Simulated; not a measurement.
Input:

Input:
```yaml
crystal:
  periodic: [false, false, false]
  atoms:
    - {symbol: Si, position_ang: [-1.53619033, 0.29221664, -0.40696884]}
    - {symbol: As, position_ang: [0.71875004, -0.13014525, 0.20687279]}
    - {symbol: H, position_ang: [-1.78935326, 1.75630085, -0.29774002]}
    - {symbol: H, position_ang: [-2.42810929, -0.40119054, 0.56423249]}
    - {symbol: H, position_ang: [1.29611773, 0.41542681, -1.09383569]}
    - {symbol: H, position_ang: [0.70925816, -1.56677673, -0.30189512]}
basis:
  gaussian:
    orbitals: def2-TZVPD
hamiltonian:
  xc: {name: LC-wPBE}
magnetization: {spin_polarized: true, initial_magnetization: 1}
output: {forces: true}
```

Which total energy does the run end on?

-2527.33680 Eh (LC-wPBE/def2-TZVPD). The basis has 133 functions.
